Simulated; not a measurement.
C4H6Si can be A, `C=C1C=C[SiH2]1`, or B, `C=C1[SiH2]C1=C`.

Calculated with an electronic-structure code (gas phase, PBE0-D4/def2-TZVP geometries, no zero-point term in ΔE). CCSD(T)/CBS adds triple-zeta CCSD(T) − MP2 to the extrapolated MP2 energy (def2 sets, frozen cores). DFT in def2-TZVPP. B3LYP here is the variant with VWN-RPA as its local correlation; programs differ in this.

**Question.** Which is lower in electronic energy at CCSD(T)/CBS, and by how much? (An estimate is asked.)

**Answer.** The program gave: A, by 28.2 kcal/mol.

**Question.** Give E(B) − E(A) in kcal/mol with B3LYP, B2PLYP, ωB97M-V, PBE-D4, B3LYP-D4, r2SCAN-D4, CCSD(T)/def2-TZVPP. (Best estimate.)

**Answer.** The calculation gave: B3LYP 25.0, B2PLYP 26.7, ωB97M-V 28.1, PBE-D4 23.9, B3LYP-D4 25.2, r2SCAN-D4 25.1, CCSD(T)/def2-TZVPP 28.1. None reverses the order clearly.

Largest T1 diagnostic: 0.013.

In def2-TZVPP, CCSD(T) changes the Hartree–Fock value by −3.6 kcal/mol (the triples alone add −0.8 kcal/mol) and MP2 changes it by −3.0 kcal/mol. From PBE to PBE0 (25 % exact exchange), in def2-TZVPP and without D4, E(B) − E(A) moves by +2.9 kcal/mol.

Wall-clock times of runs on species here (11 atoms): PBE-D4/def2-TZVPP single point (2 runs), 2.8 to 2.9 s each; CCSD(T)/def2-TZVPP single point (2 runs), 1.7 min each. They ran on 4 threads of AMD EPYC 7R43 or Arm Neoverse V1. The hosts were shared, so the times are rough. The program was a development build.
